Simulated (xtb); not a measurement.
xtb input (GFN1-xTB):

```bash
xtb mol.xyz --gfn 1 --sp --chrg -1 --uhf 0
```
mol.xyz:
```
8

C      0.69020675    -1.09932113     0.01703719
C      1.16088817     0.27427209     0.02819357
C      0.07094812     1.11547415     0.00148400
N     -1.01962275     0.31011434    -0.02488267
N     -0.65332854    -1.04204284    -0.01567372
H      2.19430903     0.59614456     0.05327454
H     -0.02964495     2.19319778    -0.00119870
H     -1.98626330     0.59160646    -0.04846964
```

Output:

```
           -------------------------------------------------
          |                Calculation Setup                |
           -------------------------------------------------

           -------------------------------------------------
          |                 G F N 1 - x T B                 |
           -------------------------------------------------

        Reference                      10.1021/acs.jctc.7b00118
      * Hamiltonian:
        H0-scaling (s, p, d)           1.850000    2.250000    2.000000
        zeta-weighting                 0.000000
      * Dispersion:
        s8                             2.400000
        a1                             0.630000
        a2                             5.000000
        s9                             0.000000
      * Repulsion:
        kExp                           1.500000
        rExp                           1.000000
      * Coulomb:
        alpha                          2.000000
        third order                    atomic
        anisotropic                    false
      * Halogen bond correction:
        rad-scale                      1.300000
        damping                        0.440000

          ...................................................
          :                      SETUP                      :
          :.................................................:
          :  # basis functions                  26          :
          :  # atomic orbitals                  26          :
          :  # shells                           16          :
          :  # electrons                        26          :
          :  # halogen bonds                     0          :
          :  max. iterations                   250          :
          :  Hamiltonian                  GFN1-xTB          :
          :  restarted?                      false          :
          :  GBSA solvation                  false          :
          :  PC potential                    false          :
          :  electronic temp.          300.0000000     K    :
          :  accuracy                    1.0000000          :
          :  -> integral cutoff          0.2500000E+02      :
          :  -> integral neglect         0.1000000E-07      :
          :  -> SCF convergence          0.1000000E-05 Eh   :
          :  -> wf. convergence          0.2000000E-04 e    :
          :  Broyden damping             0.4000000          :
          :  net charge                         -1          :
          :  unpaired electrons                  0          :
          ...................................................

 iter      E             dE          RMSdq      gap      omega  full diag
   1    -14.5096249 -0.145096E+02  0.959E+00    3.95       0.0  T
   2    -14.5747342 -0.651093E-01  0.555E+00    2.30       1.0  T
   3    -14.5730235  0.171068E-02  0.189E+00    2.84       1.0  T
   4    -14.5792347 -0.621117E-02  0.116E-01    2.52       1.0  T
   5    -14.5792701 -0.354751E-04  0.326E-02    2.53       1.1  T
   6    -14.5792732 -0.311631E-05  0.663E-03    2.53       5.3  T
   7    -14.5792735 -0.227984E-06  0.199E-03    2.53      17.8  T
   8    -14.5792735 -0.962036E-08  0.486E-04    2.53      72.8  T
   9    -14.5792735 -0.446143E-09  0.102E-04    2.53     347.5  T
  10    -14.5792735 -0.199130E-11  0.107E-05    2.53    3310.9  T

   *** convergence criteria satisfied after 10 iterations ***

         #    Occupation            Energy/Eh            Energy/eV
      -------------------------------------------------------------
         1        2.0000           -0.5593445             -15.2205
       ...           ...                  ...                  ...
         7        2.0000           -0.2722355              -7.4079
         8        2.0000           -0.2683463              -7.3021
         9        2.0000           -0.2481121              -6.7515
        10        2.0000           -0.1573606              -4.2820
        11        2.0000           -0.1570881              -4.2746
        12        2.0000           -0.1444029              -3.9294
        13        2.0000           -0.0805641              -2.1923 (HOMO)
        14                          0.0122704               0.3339 (LUMO)
        15                          0.0853366               2.3221
        16                          0.0854456               2.3251
        17                          0.1007695               2.7421
        18                          0.1384673               3.7679
       ...                                ...                  ...
        26                          0.8785594              23.9068
      -------------------------------------------------------------
                  HL-Gap            0.0928346 Eh            2.5262 eV
             Fermi-level           -0.0341469 Eh           -0.9292 eV

 SCC (total)                   0 d,  0 h,  0 min,  0.005 sec
 SCC setup                      ...        0 min,  0.000 sec (  1.278%)
 Dispersion                     ...        0 min,  0.000 sec (  0.557%)
 classical contributions        ...        0 min,  0.000 sec (  0.209%)
 integral evaluation            ...        0 min,  0.001 sec ( 24.916%)
 iterations                     ...        0 min,  0.001 sec ( 25.898%)
 molecular gradient             ...        0 min,  0.002 sec ( 45.059%)
 printout                       ...        0 min,  0.000 sec (  1.930%)

         :::::::::::::::::::::::::::::::::::::::::::::::::::::
         ::                     SUMMARY                     ::
         :::::::::::::::::::::::::::::::::::::::::::::::::::::
         :: total energy             -14.420733977508 Eh    ::
         :: gradient norm              0.023428860115 Eh/a0 ::
         :: HOMO-LUMO gap              2.526156793728 eV    ::
         ::.................................................::
         :: SCC energy               -14.579273482327 Eh    ::
         :: -> electrostatic           0.159384100785 Eh    ::
         :: repulsion energy           0.160975881770 Eh    ::
         :: dispersion energy         -0.002436376951 Eh    ::
         :: halogen bond corr.         0.000000000000 Eh    ::
         :: add. restraining           0.000000000000 Eh    ::
         :: total charge              -1.000000000000 e     ::
         :::::::::::::::::::::::::::::::::::::::::::::::::::::

           -------------------------------------------------
          |                Property Printout                |
           -------------------------------------------------

    * Orbital Energies and Occupations

         #    Occupation            Energy/Eh            Energy/eV
      -------------------------------------------------------------
         1        2.0000           -0.5593445             -15.2205
         2        2.0000           -0.4486059             -12.2072
         3        2.0000           -0.4080674             -11.1041
         4        2.0000           -0.3537937              -9.6272
         5        2.0000           -0.3483365              -9.4787
         6        2.0000           -0.3025036              -8.2315
         7        2.0000           -0.2722355              -7.4079
         8        2.0000           -0.2683463              -7.3021
         9        2.0000           -0.2481121              -6.7515
        10        2.0000           -0.1573606              -4.2820
        11        2.0000           -0.1570881              -4.2746
        12        2.0000           -0.1444029              -3.9294
        13        2.0000           -0.0805641              -2.1923 (HOMO)
        14                          0.0122704               0.3339 (LUMO)
        15                          0.0853366               2.3221
        16                          0.0854456               2.3251
Note: The following floating-point exceptions are signalling: IEEE_DENORMAL
normal termination of xtb
        17                          0.1007695               2.7421
        18                          0.1384673               3.7679
        19                          0.3005330               8.1779
        20                          0.4606297              12.5344
        21                          0.4643167              12.6347
        22                          0.5125197              13.9464
        23                          0.5471258              14.8881
        24                          0.6236089              16.9693
       ...                                ...                  ...
        26                          0.8785594              23.9068
      -------------------------------------------------------------
                  HL-Gap            0.0928346 Eh            2.5262 eV
             Fermi-level           -0.0341469 Eh           -0.9292 eV

  Mulliken/CM5 charges         n(s)   n(p)   n(d)
     1C    -0.36650 -0.28712   1.365  3.001  0.000
     2C    -0.10433 -0.13855   1.048  3.056  0.000
     3C     0.01073  0.03448   1.003  2.986  0.000
     4N    -0.18435 -0.47138   1.398  3.786  0.000
     5N    -0.35227 -0.45498   1.611  3.741  0.000
     6H    -0.08082 -0.02498   1.081  0.000  0.000
     7H    -0.06082  0.00289   1.061  0.000  0.000
     8H     0.13837  0.33965   0.862  0.000  0.000

Wiberg/Mayer (AO) data.
largest (>0.10) Wiberg bond orders for each atom

 ---------------------------------------------------------------------------
     #   Z sym  total        # sym  WBO       # sym  WBO       # sym  WBO
 ---------------------------------------------------------------------------
     1   6 C    2.976 --     5 N    1.559     2 C    1.274
     2   6 C    3.953 --     3 C    1.549     1 C    1.274     6 H    0.979
                             4 N    0.128
     3   6 C    3.919 --     2 C    1.549     4 N    1.203     7 H    0.973
                             5 N    0.161
     4   7 N    3.439 --     3 C    1.203     5 N    1.076     8 H    0.942
                             2 C    0.128
     5   7 N    2.865 --     1 C    1.559     4 N    1.076     3 C    0.161
     6   1 H    1.029 --     2 C    0.979
     7   1 H    1.002 --     3 C    0.973
     8   1 H    1.011 --     4 N    0.942
 ---------------------------------------------------------------------------

Topologies differ in total number of bonds
Writing topology from bond orders to xtbtopo.mol

 dipole moment from electron density (au)
     X       Y       Z
  -1.2049   2.3905  -0.0298  total (Debye):    6.805

           -------------------------------------------------
          | TOTAL ENERGY              -14.420733977508 Eh   |
          | GRADIENT NORM               0.023428860115 Eh/α |
          | HOMO-LUMO GAP               2.526156793728 eV   |
           -------------------------------------------------

------------------------------------------------------------------------
------------------------------------------------------------------------
 total:
 SCF:
```
